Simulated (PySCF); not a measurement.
Predicted microwave data (PBE0/pcSseg-1 in PySCF (dipole) on a GFN2-xTB geometry, gas phase) for one isomer of C11H12:

```
Rotational constants : A = 2641, B = 815.0, C = 638.4 MHz
Dipole components    : |μa| = 0.98 D, |μb| = 0.43 D, |μc| = 0.07 D
Inertial defect      : -19.79 u·Å²
κ                    : -0.82
```

Problem. Which candidate fits, each taken in the one conformer that was computed?
A. `[CH2:1]=[CH:2][C:3]1=[CH:4][C@@H:5]2[C:6]([C:7](=[CH2:8])[CH3:9])=[CH:10][C@H:11]12` with C1–C2–C3–C4 177°, C5–C6–C7–C8 -2°
B. `[CH3:1][C:2]1=[CH:3][c:4]2[cH:5][cH:6][cH:7][cH:8][c:9]2[CH2:10][CH2:11]1` with C2–C3–C4–C5 164°, C8–C9–C10–C11 -147°, C9–C10–C11–C2 -50°, C1–C2–C11–C10 -149° (1,2-dihydro-3-methylnaphthalene)
C. `[CH2:1]=[CH:2][C:3]1=[CH:4][CH:5]=[C:6]([CH3:7])[C:8](=[CH2:9])[CH:10]=[CH:11]1` with C1–C2–C3–C4 -169°
D. `[CH:1]#[C:2][c:3]1[cH:4][cH:5][cH:6][cH:7][c:8]1[CH2:9][CH2:10][CH3:11]` with C7–C8–C9–C10 -102°, C8–C9–C10–C11 63°
E. `[CH2:1]=[C:2]([CH3:3])[C@@H:4]1[CH2:5][c:6]2[cH:7][cH:8][cH:9][cH:10][c:11]21` with C1–C2–C4–C5 -109°

Solution. B. It is CC1=Cc2ccccc2CC1, an asymmetric top, point group C1. The candidates at the same level (rigid rotor, commonest isotopes):

```tsv
SMILES	A (MHz)	B (MHz)	C (MHz)	μa (D)	μb (D)	μc (D)	Δ (u·Å²)	point group	rotor
C=CC1=C[C@@H]2C(C(=C)C)=C[C@H]12	2651	654.9	591.0	0.14	0.29	0.17	-107.26	C1	near-prolate asymmetric top
C#Cc1ccccc1CCC	1375	1080	688.5	0.10	0.47	0.05	-101.24	C1	asymmetric top
C=C(C)[C@@H]1Cc2ccccc21	2490	787.3	698.4	0.13	0.14	0.23	-121.26	C1	near-prolate asymmetric top
C=CC1=CC=C(C)C(=C)C=C1	2377	730.0	586.9	0.47	0.40	0.18	-43.77	C1	asymmetric top
CC1=Cc2ccccc2CC1	2641	815.0	638.4	0.98	0.43	0.07	-19.79	C1	asymmetric top
```

`C=C(C)[C@@H]1Cc2ccccc21` has C 9 % too high; `C=CC1=CC=C(C)C(=C)C=C1` has B 10 % too low; `C=CC1=C[C@@H]2C(C(=C)C)=C[C@H]12` has B 20 % too low; `C#Cc1ccccc1CCC` has A 48 % too low. No structure here is proved a minimum.

Run times: 5 timed runs behind this (PBE0/pcSseg-1 NMR shielding; inputs of 23 atoms) needed 48 s to 1.7 min of wall time each (median 59 s), on one thread of Arm Neoverse V1 (where recorded). Some hosts were shared with other jobs, which can slow a run.
